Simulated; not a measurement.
A set of 12 reactions (ligand exchange), with CCSD(T)/CBS values in kJ/mol:

| reaction | ΔE |
| --- | --- |
| `B[S][Zn][CH2]N` + H–F → `N[CH2][Zn][F]` + `BS` | 4.1 |
| `O[SiH2][SiH2][GeH3]` + PH₃ → `O[SiH2][SiH2]P` + GeH₄ | 0.3 |
| `[SiH3][SnH2][SiH3]` + `N[SiH3]` → `[SiH3][NH][SnH2][SiH3]` + SiH₄ | 22.8 |
| `O[SiH](F)[Si](O)(O)O` + `N[Si](O)(F)F` → `O[SiH](F)N[Si](O)(F)F` + `O[SiH](O)O` | -106.8 |
| `[CH3][Y]([NH2])[F]` + NH₃ → `[CH3][Y]([NH2])[NH2]` + H–F | 133.7 |
| `CB[CH2][GaH2]` + `BN` → `B[NH][GaH2]` + `CBC` | -22.1 |
| `B[NH][AlH][Cl]` + CH₃SH → `BSC` + `[NH2][AlH][Cl]` | 13.9 |
| `B[SiH2][InH2]` + NH₃ → `N[SiH2][InH2]` + BH₃ | -18.8 |
| `C[SiH](O)O` + `[OH][GeH3]` → `O[SiH](O)[O][GeH3]` + CH₄ | -136.7 |
| `CSC(=N)BO` + `BCS` → `BCSBO` + `CSC=N` | -91.7 |
| `O[Si@H](Cl)[Si@@H](O)F` + HCl → `O[SiH](F)[SiH](Cl)Cl` + H₂O | -2.5 |
| `CO[SiH2][BH][AlH2]` + `O[SiH2]S` → `CO[SiH2]S[SiH2]O` + `[BH2][AlH2]` | -91.6 |

Isolated molecules relaxed with PBE0-D4/def2-TZVP; ΔE leaves out vibrations. CBS: MP2 limit from def2 TZ/QZ plus the TZ coupled-cluster correction, frozen cores. This one scheme is used for every species. DFT in def2-TZVPP. B3LYP here is the variant with VWN-RPA as its local correlation; programs differ in this. Elements past krypton have def2 core potentials. For Ga, Ge, In, Sn, Y outer-core shells are correlated without core-valence functions, which leaves a few kJ/mol of doubt a bond. Scalar relativity is left out up to krypton. Each species was taken in one conformer, which may not be the lowest. Close contacts that the SMILES don't draw, and that count in the energies: H···Al 1.99 Å in `B[NH][AlH][Cl]`; S···B 2.14 Å in `BCSBO`.

Question: Give the mean, mean absolute and largest difference (level minus CCSD(T)/CBS, kJ/mol) for: PBE-D4, r2SCAN-D4, PBE0-D4, B3LYP-D4, ωB97X-V, r2SCAN, PBE0, SCS-MP2/def2-TZVPP, CCSD/def2-TZVPP, CCSD(T)/def2-TZVPP, HF/def2-QZVPP, MP2/def2-QZVPP, HF/CBS(def2), CCSD/CBS(def2). (An estimate is asked.)

Answer: The calculation gave: 
| level | mean | mean absolute | largest |
| --- | --- | --- | --- |
| PBE-D4 | 7.6 | 10.8 | 31.0 |
| r2SCAN-D4 | 2.3 | 4.9 | 13.5 |
| PBE0-D4 | 4.8 | 7.0 | 14.5 |
| B3LYP-D4 | 0.4 | 4.1 | -8.3 |
| ωB97X-V | -0.1 | 5.3 | -15.1 |
| r2SCAN | 2.6 | 5.5 | 13.3 |
| PBE0 | 5.7 | 7.5 | 18.6 |
| SCS-MP2/def2-TZVPP | -4.0 | 4.9 | -16.1 |
| CCSD/def2-TZVPP | -0.8 | 4.4 | -12.9 |
| CCSD(T)/def2-TZVPP | -0.1 | 1.8 | 5.9 |
| HF/def2-QZVPP | -8.3 | 18.3 | -75.7 |
| MP2/def2-QZVPP | -3.3 | 3.7 | -11.0 |
| HF/CBS(def2) | -8.4 | 18.5 | -75.8 |
| CCSD/CBS(def2) | -0.7 | 3.0 | -12.0 |

The largest T1 diagnostic in the set is 0.016, for `B[S][Zn][CH2]N` (customary mark 0.02).

CCSD(T)/CBS is a level of theory with its own doubt, and the functionals carry their triple-zeta basis error, so these figures describe this set and don't rank the functionals.

Wall times of runs on species here (2 to 14 atoms): PBE-D4/def2-TZVPP single point (46 runs), 0.2 to 7 s each on 2 to 4 threads, plus one NVIDIA H100 GPU for 4 of the runs; B3LYP-D4/def2-TZVPP single point (46 runs), 0.25 to 11 s each on 2 to 4 threads, plus one NVIDIA H100 GPU for 4 of the runs; wB97X-V/def2-TZVPP single point (46 runs), 0.4 to 19 s each on 2 to 4 threads, plus one NVIDIA H100 GPU for 4 of the runs; CCSD(T)/def2-QZVPP single point (15 runs), 0.75 s to 3.7 min each on 2 to 4 threads; PBE0-D4/def2-TZVP relaxation (46 runs), 0.65 s to 4.9 min each on 2 to 4 threads, plus one NVIDIA H100 GPU for 5 of the runs; PBE0-D4/def2-TZVP vibrational analysis (34 runs), 0.8 s to 3.8 min each on 2 to 4 threads, plus one NVIDIA H100 GPU for one of the runs. They ran on various AMD EPYC, Arm Neoverse and Intel Xeon processors (where recorded). Some hosts and some GPUs were shared with other jobs. The program was a development build.
